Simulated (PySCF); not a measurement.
Ranking problems on computed properties.

All species are isolated and taken at one optimised geometry, non-relativistic unless stated. Electronic properties by PySCF.

Dipoles, sizes and rotational constants follow the conformer. The torsions of the flexible species, by atom-mapped SMILES:
- `[CH3:1][O:2][Si@H:3]1[CH2:4][C@@:5]([CH3:6])([F:7])[CH2:8]1`: C1–O2–Si3–C4 178°
- `[SiH3:1][NH:2][Si@@H:3]([SiH3:4])[CH2:5][SiH2:6][O:7][SiH3:8]`: Si1–N2–Si3–Si4 54°, N2–Si3–C5–Si6 -52°, Si3–C5–Si6–O7 -172°
- `[CH:1]#[C:2][CH2:3][C@@H:4]([C:5]#[CH:6])[C:7]([CH3:8])([CH3:9])[CH3:10]`: C2–C3–C4–C5 64°, C3–C4–C7–C8 -60°
- `[CH:1]1=[CH:2][CH2:3][CH2:4][C:5]([CH:6]2[CH2:7][CH2:8][CH2:9]2)=[CH:10]1`: C4–C5–C6–C7 154°
- `[OH:1][Si@@:2]([SiH3:3])([CH2:4][SiH3:5])[N:6]([SiH3:7])[SiH3:8]`: O1–Si2–C4–Si5 59°, O1–Si2–N6–Si7 -1°, H–O1–Si2–Si3 177°
- `[CH3:1][NH:2][SiH2:3][Si:4]([SiH3:5])([SiH3:6])[SiH2:7][OH:8]`: C1–N2–Si3–Si4 59°, N2–Si3–Si4–Si5 -82°, Si3–Si4–Si7–O8 173°, H–O8–Si7–Si4 180°
- `[CH3:1][CH2:2][C:3]1=[CH:4][C@@H:5]2[CH:6]=[CH:7][C@:8]12[CH2:9][CH3:10]`: C1–C2–C3–C4 -6°, C7–C8–C9–C10 163°
- `[O:1]=[C:2]([O-:3])[CH:4]([F:5])[F:6]`: O1–C2–C4–F5 120°

The conformers of `C[C@@H]1COC[C@@H](F)[SiH2]1`, `CP1CCP(N)CC1` and `C1=CC(C2CCCC2)=CC1` aren't listed.

Question: Rank by HOMO energy, lowest first (PBE0/pcSseg-1 at GFN2-xTB geometries).
A. `CO[Si@H]1C[C@@](C)(F)C1`
B. `[SiH3]N[Si@@H]([SiH3])C[SiH2]O[SiH3]`
C. `CP1CCP(N)CC1`
D. `C#CC[C@@H](C#C)C(C)(C)C`
E. `C[C@@H]1COC[C@@H](F)[SiH2]1`
F. `C1=CCCC(C2CCC2)=C1`

Answer: A (-7.69 eV), D (-7.55 eV), E (-7.39 eV), B (-7.28 eV), F (-5.91 eV), C (-5.26 eV).

Q: By how much do the two ends of that ranking differ?

A: By 2.43 eV, between `CP1CCP(N)CC1` and `CO[Si@H]1C[C@@](C)(F)C1`.

Question: Rank by dipole moment, lowest first (PBE0/pcSseg-1 at GFN2-xTB geometries).
A. `C#CC[C@@H](C#C)C(C)(C)C`
B. `CN[SiH2][Si]([SiH3])([SiH3])[SiH2]O`
C. `CCC1=C[C@@H]2C=C[C@]12CC`
D. `C1=CCCC(C2CCC2)=C1`
E. `O[Si@@]([SiH3])(C[SiH3])N([SiH3])[SiH3]`
F. `CO[Si@H]1C[C@@](C)(F)C1`
G. `CC1=CC(=O)C(=O)C=C1`

Answer: C (0.52 D), D (0.71 D), A (1.07 D), E (1.27 D), B (2.08 D), F (2.94 D), G (6.24 D).

Q: By how much do the two ends of that ranking differ?

A: By 5.72 D, between `CC1=CC(=O)C(=O)C=C1` and `CCC1=C[C@@H]2C=C[C@]12CC`.

Question: Rank by smallest rotational constant, lowest first (GFN2-xTB).
A. `O=C([O-])C(F)F`
B. `C1=CCCC(C2CCC2)=C1`
C. `[SiH3]N[Si@@H]([SiH3])C[SiH2]O[SiH3]`
D. `CO[Si@H]1C[C@@](C)(F)C1`
E. `CN[SiH2][Si]([SiH3])([SiH3])[SiH2]O`
F. `C#CC[C@@H](C#C)C(C)(C)C`
G. `CC1=CC(=O)C(=O)C=C1`

Answer: C (0.284 GHz), E (0.527 GHz), B (0.689 GHz), F (0.765 GHz), D (0.866 GHz), G (0.970 GHz), A (2.606 GHz).

Question: Rank by HOMO–LUMO gap, highest first (PBE0/pcSseg-1 at GFN2-xTB geometries).
A. `CCC1=C[C@@H]2C=C[C@]12CC`
B. `CP1CCP(N)CC1`
C. `C#CC[C@@H](C#C)C(C)(C)C`
D. `CC1=CC(=O)C(=O)C=C1`
E. `C[C@@H]1COC[C@@H](F)[SiH2]1`
F. `C1(C=CCC=1)C1CCCC1`
G. `[C@]1(F)(C[Si@H](OC)C1)C`

Answer: C (8.57 eV), G (8.38 eV), E (8.12 eV), A (6.49 eV), F (5.90 eV), B (5.58 eV), D (3.64 eV).

Q: Give the two extremes of that set in kcal/mol.

A: `CC1=CC(=O)C(=O)C=C1`: 84 kcal/mol; `C#CC[C@@H](C#C)C(C)(C)C`: 198 kcal/mol.

Timing: 12 timed runs behind this (PBE0/pcSseg-1 NMR shielding; inputs of 7 to 24 atoms) took 6.7 s to 1.9 min of wall time each (median 79 s), on one thread of various Arm Neoverse and Intel Xeon processors (where recorded). Some hosts were shared with other jobs, which can slow a run.
